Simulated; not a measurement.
Reactions of `NC[SiH2][GeH3]`.

Program: an electronic-structure code. Geometries: PBE0-D4/def2-TZVP. ΔE: electronic, gas phase. CCSD(T)/CBS is the MP2 limit (def2-TZVPP, def2-QZVPP) plus CCSD(T) − MP2 in def2-TZVPP, frozen cores. This one scheme is used for every species. For Ge outer-core shells are correlated without core-valence functions, which leaves a few kJ/mol of doubt a bond. Scalar relativity is left out up to krypton. Each species was taken in one conformer, which may not be the lowest.

Problem. Order these by ΔE at CCSD(T)/CBS, lowest first. (An estimate is asked.)
A. `NC[SiH2][GeH3]` + `C=CN[SiH2]Cl` → `C=C[N]([GeH3])[SiH2]Cl` + `NC[SiH3]`
B. `NC[SiH2][GeH3]` + `FCS` → `NCSCF` + `[SiH3][GeH3]`
C. `NC[SiH2][GeH3]` + `[NH2][AlH2]` → `NC[SiH2][NH][AlH2]` + GeH₄
D. `NC[SiH2][GeH3]` + `[SiH3][GeH2][GeH2][SiH2][GeH3]` → `[SiH3][GeH2][GeH2][SiH2][SiH2][GeH3]` + `N[CH2][GeH3]`
E. `NC[SiH2][GeH3]` + `OCS[SiH2]S` → `S[SiH2][SiH2][GeH3]` + `NCSCO`
F. `NC[SiH2][GeH3]` + `O[SiH](Cl)Cl` → `Cl[SiH](Cl)[O][GeH3]` + `NC[SiH3]`

Solution. C (-9.3 kcal/mol), F (-5.7 kcal/mol), A (+1.3 kcal/mol), D (+3.3 kcal/mol), B (+5.9 kcal/mol), E (+16.9 kcal/mol).

Largest T1 diagnostic: 0.013, for `[SiH3][GeH2][GeH2][SiH2][SiH2][GeH3]`.

Wall-clock times of runs on species here: CCSD(T)/def2-QZVPP single point (3 runs), 33 s to 1.9 min each. They ran on 2 threads (processor not recorded), plus one NVIDIA H100 GPU for one of the runs. Some shared GPUs; development build.
